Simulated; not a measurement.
Reactions of `N=C[CH2][SnH3]`.

Gas-phase electronic energies from the program, PBE0-D4/def2-TZVP geometries. CBS: MP2 limit from def2 TZ/QZ plus the TZ coupled-cluster correction, frozen cores. This one scheme is used for every species, atoms too. Functionals use def2-TZVPP. Open shells (•) are unrestricted, without spin–orbit coupling. Spin–orbit coupling would lower the free atoms: a little for C; strongly for Sn. Elements past krypton have def2 core potentials. For Se, Sn outer-core shells are correlated without core-valence functions, so the limit isn't a true one: a few kJ/mol of doubt a bond, and 10 to 20 or more in all where bonds break to atoms. Scalar relativity is left out up to krypton. One conformer a species, not always the lowest.

| reaction | CCSD(T)/CBS(def2) (kJ/mol) |
| --- | --- |
| `N=C[CH2][SnH3]` + `CCS` → `CC[S][SnH3]` + `CC=N` | -69 |
| `N=C[CH2][SnH3]` + `N=C=O` → `O=C=[N][SnH3]` + `CC=N` | -58 |
| `N=C[CH2][SnH3]` + BH₃ → `B[CH2][SnH3]` + `C=N` | ? |
| `N=C[CH2][SnH3]` + `COC(=N)Cl` → `CO[C](=N)[SnH3]` + `N=CCCl` | 18 |
| `N=C[CH2][SnH3]` → `N/C=[CH]/[SnH3]` | ? |
| `N=C[CH2][SnH3]` + H–F → `N=CCF` + `[SnH4]` | ? |
| `N=C[CH2][SnH3]` + `FCS` → `FC[S][SnH3]` + `CC=N` | -69 |
| `N=C[CH2][SnH3]` → 2 C• + 7 H• + N• + Sn• | 3708 |
| `N=C[CH2][SnH3]` + `OC[SeH]` → `N=COC[SeH]` + `[CH3][SnH3]` | 2 |
| `N=C[CH2][SnH3]` + `[SiH3]S` → `[SiH3][S][SnH3]` + `CC=N` | -81 |

Q: Fill in the missing values. (Estimate.)

A: The calculation gave: `N=C[CH2][SnH3]` + BH₃ → `B[CH2][SnH3]` + `C=N`: -55.8 kJ/mol; `N=C[CH2][SnH3]` → `N/C=[CH]/[SnH3]`: +8.4 kJ/mol; `N=C[CH2][SnH3]` + H–F → `N=CCF` + `[SnH4]`: +86.3 kJ/mol.

Largest T1 diagnostic: 0.018, for `N=C=O`.

Wall-clock times of runs on species here (2 to 12 atoms): PBE0-D4/def2-TZVPP single point (23 runs), 0.15 to 7 s each on 2 to 4 threads; CCSD(T)/def2-TZVPP single point (23 runs), 0.25 s to 9.5 min each on 2 to 4 threads, plus one NVIDIA H100 GPU for one of the runs. They ran on various AMD EPYC, Arm Neoverse and Intel Xeon processors (where recorded). Some hosts and some GPUs were shared, and the program was a development build.
